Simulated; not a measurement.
**Relative stability**

The two ends of one reaction step of C2H7BO2, closed shell (PBE0-D4/def2-TZVP).

A:

```
12
angstrom
B -0.6617 -0.4324 0.6669
C 0.6957 0.1451 0.1153
C 0.6510 0.6750 -1.3123
H -0.0780 1.4821 -1.4092
O -0.7922 -0.9495 1.9316
O -1.7726 -0.4338 -0.1202
H 1.4607 -0.6386 0.2015
H 1.0336 0.9357 0.7991
H 0.3525 -0.1075 -2.0129
H 1.6223 1.0596 -1.6324
H 0.0203 -0.9231 2.4394
H -2.5315 -0.8127 0.3332
```

B:

```xyz
12
angstrom
B -1.7088 0.2299 1.1493
C 1.6684 -0.6863 -0.5552
C 1.4037 0.4553 -1.1752
H -2.6618 0.3951 1.8586
O -0.5142 0.7180 1.5419
O -1.8128 -0.4395 -0.0402
H 2.6299 -0.8719 -0.0884
H 0.9297 -1.4786 -0.4973
H 2.1372 1.2518 -1.2412
H 0.4402 0.6308 -1.6421
H 0.1938 0.5363 0.9062
H -2.7053 -0.7407 -0.2163
```

Basis: def2-TZVPP; cores frozen in the correlated methods. B3LYP uses VWN-RPA correlation.

(1) Which structure is lower at CCSD(T), and by how much? (To be estimated.)

T1 diagnostic: at most 0.012.

Answers

(1) Computed: A, by 127.3 kJ/mol (electronic energy, against the other). By their contacts, A is C₂H₇BO₂ ([CH3][CH2][B]([OH])[OH]) and B is a complex of BH₃O₂ ([OH][BH][OH]) + C₂H₄ (C=C).

All methods give the same order:

```csv
method,E(B) − E(A) (kJ/mol)
SPW92,162.5
PBE-D4,133.0
BLYP-D4,108.1
r2SCAN-D4,138.1
B97M-V,136.9
PBE0-D4,145.1
B3LYP-D4,120.2
r2SCAN0-D4,146.4
BHLYP-D4,130.6
CAM-B3LYP-D4,129.8
wB97X-V,140.0
wB97M-V,133.0
B2PLYP,122.7
PBE-QIDH,149.5
RPA on PBE,121.5
HF,115.3
MP2,135.7
CCSD,129.4
CCSD(T),127.3
```

Labels in which every atom is bracketed show which atoms are joined, not bond orders.

For scale, one of the runs: CCSD(T)/def2-TZVPP, 253 basis functions (an equivalent command: `dft run in.yaml --threads 4`). The run took 2.9 min on 4 CPU threads (shared host), with 6 GiB of host memory at its peak.
